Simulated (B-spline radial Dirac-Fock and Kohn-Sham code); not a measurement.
Form factor and incoherent scattering function of Am³¹⁺

System: the Am³¹⁺ ion, configuration [Kr] 4d10 4f14 5s2 5p2.

Calculated with a radial finite-basis atomic code, using configuration-average Dirac-Fock orbitals. f₀ is the Fourier transform of the spherical electron density, S the Waller-Hartree incoherent function, and s = sin θ/λ. The electron scattering factor follows from the Mott-Bethe formula f_e = 0.023934 Å⁻¹·(Z − f₀)/s².

| s (Å⁻¹) | f₀ | S | f_e (Å) |
| --- | --- | --- | --- |
| 0 | 64.000 | 0.000 | – |
| 0.08 | 63.721 | 0.241 | 116.975 |
| 0.1 | 63.565 | 0.375 | 75.238 |
| 0.11 | 63.474 | 0.452 | 62.359 |
| 0.14 | 63.152 | 0.725 | 38.891 |
| 0.16 | 62.896 | 0.940 | 30.015 |
| 0.2 | 62.290 | 1.443 | 19.572 |
| 0.23 | 61.756 | 1.878 | 15.041 |
| 0.28 | 60.726 | 2.699 | 10.463 |
| 0.33 | 59.535 | 3.618 | 7.795 |
| 0.4 | 57.634 | 5.025 | 5.590 |
| 0.48 | 55.195 | 6.733 | 4.135 |
| 0.57 | 52.215 | 8.700 | 3.152 |
| 0.68 | 48.398 | 11.079 | 2.412 |
| 0.82 | 43.529 | 13.986 | 1.832 |
| 0.98 | 38.272 | 17.105 | 1.414 |
| 1.17 | 32.753 | 20.526 | 1.088 |
| 1.4 | 27.280 | 24.264 | 0.827 |
| 1.68 | 22.296 | 28.288 | 0.617 |
| 2.01 | 18.330 | 32.496 | 0.454 |
| 2.4 | 15.438 | 36.941 | 0.331 |
| 2.87 | 13.237 | 41.482 | 0.238 |
| 3.43 | 11.172 | 45.605 | 0.171 |

f₀ starts at the number of electrons, 64, and has fallen to half at s ≈ 1.20 Å⁻¹. The sum of ⟨r²⟩ over the electrons is 5.946 bohr². For an ion f_e diverges as s goes to zero, because of the net charge.
